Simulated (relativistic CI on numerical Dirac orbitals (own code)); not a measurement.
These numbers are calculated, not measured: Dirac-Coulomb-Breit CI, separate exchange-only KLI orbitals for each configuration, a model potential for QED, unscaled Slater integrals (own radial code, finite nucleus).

The strongest absorption lines from the ground level of an ion, among the configurations computed and to levels below about 2400 eV (vacuum wavelength in Å, gf): 8.3086 (0.00075), 8.4754 (0.0012), 12.092 (0.59).

Problem. Which ion is it?
A. Mt LXXXVI
B. Lv XCV
C. Mt LXXXVIII
D. No LXXXI

Solution. C. Mt LXXXVIII has 22 electrons and the ground level 3s2 3p6 3d4 3P_0; the strongest line goes to 3s2 3p5 3d5 3D°_1. The pattern of lines fixes the number of electrons, and along that sequence the line energies rise steadily with the charge (about as its square where n changes within one kind of shell, about linearly where n is kept but much faster in heavy ions where fine structure, which grows about as Z⁴, sets the gap, and irregularly where shells cross), which fixes Z. Configurations outside the model, such as inner-shell arrays, can give stronger lines. At this charge energies of transitions that change n are usually good to better than 1 %, and those within a shell (Δn = 0) to a few per cent.

LS names give the leading component of a level, which can be under half, so a name can repeat, a term be missing and a line seem to break the LS rules.

The calculation behind this needed 3 s (wall time) on one thread (processor not recorded).
